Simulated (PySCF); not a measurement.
A PySCF script (with the pyscf-properties extension) for the NMR shieldings of `C(SCC)CC#N`, C5H9NS, on a GFN2-xTB geometry:

```python
import basis_set_exchange as bse
import numpy as np
from pyscf import gto, dft
from pyscf.prop import nmr

atoms = """
C    -1.890015    0.778648   -0.254856
C    -1.788050   -0.724631   -0.428381
S    -0.208255   -1.273859   -1.160758
C     0.968003   -0.889401    0.184164
C     1.754001    0.391290   -0.104807
C     2.616350    0.708997    1.004395
N     3.281411    0.947009    1.902911
H    -2.898185    1.042791    0.058706
H    -1.677506    1.282734   -1.195190
H    -1.197297    1.136837    0.504204
H    -2.538858   -1.083532   -1.131799
H    -1.911761   -1.250293    0.519256
H     0.401064   -0.808479    1.110771
H     1.646003   -1.739833    0.256047
H     1.074372    1.231410   -0.271696
H     2.361124    0.259257   -1.004377
"""
names = dict.fromkeys(["C", "S", "N", "H"], "pcSseg-1")
basis = {el: gto.basis.parse(bse.get_basis(n, elements=[el], fmt="nwchem")) for el, n in names.items()}
mol = gto.M(atom=atoms, basis=basis, charge=0, verbose=0)
mf = dft.RKS(mol, xc="PBE0")
mf.grids.level = 2
mf.grids.alignment = dft.numint.BLKSIZE   # the property module wants whole blocks of grid points
mf.conv_tol = 1e-9
mf.kernel()

calc = nmr.RKS(mf)   # GIAO
C = mf.mo_coeff
Co = C[:, mf.mo_occ > 0]
resp = mf.gen_response(singlet=True, hermi=2)
def vind(x):   # induced exchange potential for any number of trial vectors
    d = np.einsum("pi,xij,qj->xpq", C, 2 * x.reshape(-1, C.shape[1], Co.shape[1]), Co, optimize=True)
    return np.einsum("xpq,pi,qj->xij", resp(d - d.transpose(0, 2, 1)), C, Co, optimize=True).ravel()
mo1, _ = nmr.rhf.solve_mo1(calc, with_cphf=vind)
sigma = calc.kernel(mo1)
for i, s in enumerate(sigma):   # ppm
    w = np.linalg.eigvalsh((s + s.T) / 2)
    print("%2d %-2s iso %8.1f  s11 %8.1f  s22 %8.1f  s33 %8.1f" % (i, mol.atom_pure_symbol(i), w.mean(), *w))
```

Problem. What are the results?

Solution. 
```
 0 C  iso    167.6  s11    146.7  s22    170.5  s33    185.6
 1 C  iso    149.5  s11    136.6  s22    141.7  s33    170.3
 2 S  iso    475.4  s11    368.8  s22    418.2  s33    639.2
 3 C  iso    149.5  s11    126.8  s22    148.2  s33    173.5
 4 C  iso    164.0  s11    143.0  s22    160.6  s33    188.3
 5 C  iso     64.6  s11    -52.3  s22    -48.2  s33    294.4
 6 N  iso    -30.9  s11   -197.9  s22   -193.2  s33    298.4
 7 H  iso     30.2  s11     25.2  s22     27.1  s33     38.3
 8 H  iso     30.6  s11     27.0  s22     28.8  s33     35.9
 9 H  iso     30.4  s11     25.9  s22     31.0  s33     34.5
10 H  iso     29.3  s11     23.2  s22     27.6  s33     37.0
11 H  iso     29.0  s11     23.5  s22     28.4  s33     35.2
12 H  iso     29.5  s11     25.3  s22     29.8  s33     33.5
13 H  iso     28.5  s11     22.3  s22     28.7  s33     34.6
14 H  iso     29.4  s11     24.4  s22     30.4  s33     33.4
15 H  iso     29.3  s11     24.3  s22     29.3  s33     34.4
```

These numbers come from an equivalent density-fitted implementation of the same equations, which agrees with the script to about 0.01 ppm for H and up to a few tenths of a ppm for heavy atoms, so last digits may differ.

Problem. Turn these shieldings into chemical shifts. Shifts are taken against calculated references (same method and geometry level): ¹³C (σ = 186.93 ppm) and ¹H (σ = 31.72 ppm) vs TMS; ³³S (σ = 503.73 ppm) vs CS2; NH3 for ¹⁵N (σ = 267.73 ppm).

Solution. Averaging equivalent atoms: C 5: 122.3; C 3: 37.4; C 1: 37.4; C 4: 22.9; C 0: 19.3; S 2: 28; N 6: 298.6; H 12/13: 2.68; H 10/11: 2.57; H 14/15: 2.37; H 7/8/9: 1.31 ppm. Experimental scales use liquid or dissolved standards, which lie at an offset from isolated NH3 (liquid NH3: subtract about 20 ppm). Unscaled 15N shifts of sp2 nitrogen come out 20 to 40 ppm too high even then.

Size and cost of the density-fitted run: 171 basis functions, 11 s wall time on 1 thread of an AMD EPYC 9R45 96-Core, shared host; peak memory 0.77 GiB.
